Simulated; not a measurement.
A set of 12 reactions (ligand exchange), with CCSD(T)/CBS values in kJ/mol:

```tsv
reaction	ΔE
`C[SiH](C)[AlH][Cl]` + `OBS` → `SB[O][AlH][Cl]` + `C[SiH2]C`	-149.4
`CCBO[SiH3]` + `NC(N)O` → `NC(O)N[SiH3]` + `CCBO`	38.5
`C[SiH2]O` + `CO[SiH](O)O` → `CO[SiH](O)O[SiH2]O` + CH₄	-137.5
`[SiH3][CH2][GaH2]` + `[OH][Ge][Cl]` → `[SiH3][O][Ge][Cl]` + `[CH3][GaH2]`	-85.5
`CO[SiH2]S[SiH2]O` + `S[SiH](Cl)Cl` → `O[SiH2]S[SiH](Cl)Cl` + `CO[SiH2]S`	8.7
`C[SiH2][O][GeH3]` + `N[SiH](O)F` → `O[SiH](F)[NH][GeH3]` + `C[SiH2]O`	28.7
`C=C[SiH2][SiH2]S` + `O[SiH2]F` → `C=C[SiH2]O[SiH2]F` + `[SiH3]S`	-105.4
`[SiH3]C1C=N1` + `O[Si](Cl)(Cl)Cl` → `[SiH3]O[Si](Cl)(Cl)Cl` + `C1=NC1`	-115.0
`[GeH3][SiH2][SiH2][SiH2][GeH2][GeH3]` + CH₃SH → `C[S][GeH3]` + `[GeH3][SiH2][SiH2][SiH2][GeH3]`	-1.8
`C[SiH2]SCF` + `O[SiH2]F` → `C[SiH2]O[SiH2]F` + `FCS`	-51.3
`N[SiH](N)F` + `CNC` → `CN(C)[SiH](N)F` + NH₃	-3.0
`C=C[SiH2][Si](O)(O)F` + HCl → `O[Si](O)(F)Cl` + `C=C[SiH3]`	-110.9
```

Calculated with an electronic-structure code (gas phase, PBE0-D4/def2-TZVP geometries, no zero-point term in ΔE). CBS: MP2 limit from def2 TZ/QZ plus the TZ coupled-cluster correction, frozen cores. This one scheme is used for every species. Functionals use def2-TZVPP. B3LYP here is the variant with VWN-RPA as its local correlation; programs differ in this. For Ga, Ge outer-core shells are correlated without core-valence functions, which leaves a few kJ/mol of doubt a bond. Scalar relativity is left out up to krypton. One conformer a species, not always the lowest.

(1) Give the mean, mean absolute and largest difference (level minus CCSD(T)/CBS, kJ/mol) for: PBE-D4, r2SCAN-D4, PBE0-D4, ωB97X-V, ωB97M-V, B2PLYP, B3LYP, HF/def2-TZVPP, CCSD/def2-TZVPP, CCSD(T)/def2-TZVPP, HF/def2-QZVPP, MP2/def2-QZVPP, SCS-MP2/def2-QZVPP, CCSD/CBS(def2). (An estimate is asked.)

The largest T1 diagnostic in the set is 0.014, for `[OH][Ge][Cl]` (customary mark 0.02).

CCSD(T)/CBS is a level of theory with its own doubt, and the functionals carry their triple-zeta basis error, so these figures describe this set and don't rank the functionals.

Results:

(1) Computed: 
| level | mean | mean absolute | largest |
| --- | --- | --- | --- |
| PBE-D4 | 10.2 | 12.1 | 28.3 |
| r2SCAN-D4 | 1.7 | 2.6 | 6.2 |
| PBE0-D4 | 6.3 | 7.5 | 18.5 |
| ωB97X-V | 0.5 | 1.5 | -3.6 |
| ωB97M-V | -0.7 | 1.8 | -4.8 |
| B2PLYP | -2.0 | 4.0 | -7.7 |
| B3LYP | -0.8 | 4.5 | 9.5 |
| HF/def2-TZVPP | -12.2 | 18.9 | -37.0 |
| CCSD/def2-TZVPP | -2.0 | 2.7 | -7.3 |
| CCSD(T)/def2-TZVPP | -0.3 | 1.0 | -2.1 |
| HF/def2-QZVPP | -13.2 | 20.4 | -39.9 |
| MP2/def2-QZVPP | -2.3 | 2.6 | -8.6 |
| SCS-MP2/def2-QZVPP | -4.3 | 5.5 | -11.8 |
| CCSD/CBS(def2) | -1.7 | 2.7 | -5.9 |

Wall times of runs on species here (2 to 20 atoms): PBE-D4/def2-TZVPP single point (46 runs), 0.25 to 6.5 s each on 2 to 4 threads, plus one NVIDIA H100 GPU for 9 of the runs; wB97X-V/def2-TZVPP single point (46 runs), 0.6 to 16 s each on 2 to 4 threads, plus one NVIDIA H100 GPU for 9 of the runs; MP2/def2-QZVPP single point (36 runs), 3.2 to 53 s each on 2 to 4 threads, plus one NVIDIA H100 GPU for 9 of the runs; PBE0-D4/def2-TZVP vibrational analysis (34 runs), 1.5 s to 4.7 min each on 2 to 4 threads, plus one NVIDIA H100 GPU for 3 of the runs. They ran on various AMD EPYC, Arm Neoverse and Intel Xeon processors (where recorded). Some hosts and some GPUs were shared, and the program was a development build.
